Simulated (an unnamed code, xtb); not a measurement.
## Relative energy of two structures of C5H9GaO

Structure X is a singlet given by its coordinates and structure Y is a singlet given by its coordinates. Both are gas-phase species (loosely bound parts included), relaxed with B3LYP/def2-SVP.

X (Å):

```xyz
16

C     1.2681   -0.2030   -2.4284
C     0.5460    0.2296   -1.2352
C    -0.0615    0.5934   -0.2294
C     1.6728    0.5118    2.6758
C     2.6353    1.6559    2.9440
Ga   -1.3817    1.2631    1.1765
O     0.3007    0.9247    2.7562
H     2.1296    0.4538   -2.6389
H     0.6181   -0.1910   -3.3199
H     1.6559   -1.2300   -2.3158
H     0.0896    1.2424    3.6456
H     1.7866    0.1308    1.6513
H     1.8443   -0.3268    3.3751
H     2.4799    2.4739    2.2237
H     2.5119    2.0621    3.9628
H     3.6771    1.3087    2.8508
```

Close contacts (Å): C1–C2 1.46, C2–C3 1.23, C3–Ga6 2.04, C4–C5 1.52, C4–O7 1.44, Ga6–O7 2.33, C1–H8 1.10, C1–H9 1.10, C1–H10 1.10, C4–H12 1.10, C4–H13 1.11, C5–H14 1.10, C5–H15 1.10, C5–H16 1.10, O7–H11 0.97.

Y (Å):

```xyz
16

C     2.3306    0.3997   -1.7957
C     1.9225    0.4891   -0.5143
C     0.6406   -0.0814   -0.0919
C     0.2476   -0.0279    1.1911
C     0.5047    1.1194    3.2845
Ga    2.8651    1.3346    1.0382
O     1.1029    0.5329    2.1308
H     1.7256   -0.1018   -2.5644
H     3.2819    0.8184   -2.1393
H    -0.0208   -0.5771   -0.8123
H    -0.6849   -0.4277    1.5981
H     1.3201    1.4194    3.9543
H    -0.0948    2.0032    3.0107
H    -0.1325    0.3790    3.7955
H     4.0548    0.5812    1.7484
H     2.6432    2.8746    1.3258
```

Close contacts (Å): C1–C2 1.35, C2–C3 1.47, C2–Ga6 2.00, C3–C4 1.34, C4–O7 1.39, C5–O7 1.43, Ga6–O7 2.22, C1–H8 1.10, C1–H9 1.09, C3–H10 1.10, C4–H11 1.09, C5–H12 1.10, C5–H13 1.10, C5–H14 1.10, Ga6–H15 1.58, Ga6–H16 1.58.

Which of the two would you expect CCSD(T)/def2-SVP + ΔMP2/def2-TZVPP electronic energies to favour?

Not settled: CCSD(T)/def2-SVP + ΔMP2/def2-TZVPP gives E(Y) − E(X) = +0.079 eV, but this leans on the basis-set step: CCSD(T) alone gives +0.004 eV.

The same difference at several levels:

```csv
level,geometry,E(Y) − E(X) (eV),departure from the last row (eV),"job, with rough time for the two"
B3LYP/def2-SVP,B3LYP/def2-SVP,+0.158,+0.079,"optimisation, 2.6 min"
HF/def2-SVP,B3LYP/def2-SVP,+0.215,+0.136,part of the CCSD(T) run
MP2/def2-SVP,B3LYP/def2-SVP,+0.044,−0.035,part of the CCSD(T) run
CCSD(T)/def2-SVP,B3LYP/def2-SVP,+0.004,−0.075,single point
CCSD(T)/def2-SVP + ΔMP2/def2-TZVPP,B3LYP/def2-SVP,+0.079,,"single point, 2.4 min"
```

CCSD(T)/def2-SVP finds them nearly level. The largest departure from CCSD(T)/def2-SVP + ΔMP2/def2-TZVPP is that of HF/def2-SVP, 0.136 eV. Levels run at GFN2-xTB geometries aren't shown. The last row adds to CCSD(T) the change of the MP2 difference between the two basis sets, here +0.075 eV.

With thermal terms from frequencies at re-optimised GFN2-xTB minima (ideal gas, soft modes damped towards free rotors, one conformer each, 298.15 K, 1 atm): on the last row, ΔE + ΔZPE = −0.140, ΔH = −0.198, ΔG = −0.011 eV.

The correlated steps freeze 15 core orbitals; the filled d shell of Ga is correlated, in a basis made for valence electrons. Programs: unnamed code, xtb 6.7.1; the last row on 4 threads of Arm Neoverse V1 on a shared host.

Wall time of the runs with 16 atoms in the input: unnamed code (10 runs), 0.34 s to 1.7 min each. They ran on 4 threads of Arm Neoverse V1. Each time covers all that its run computed. The machines were shared, and the unnamed code was a development build.
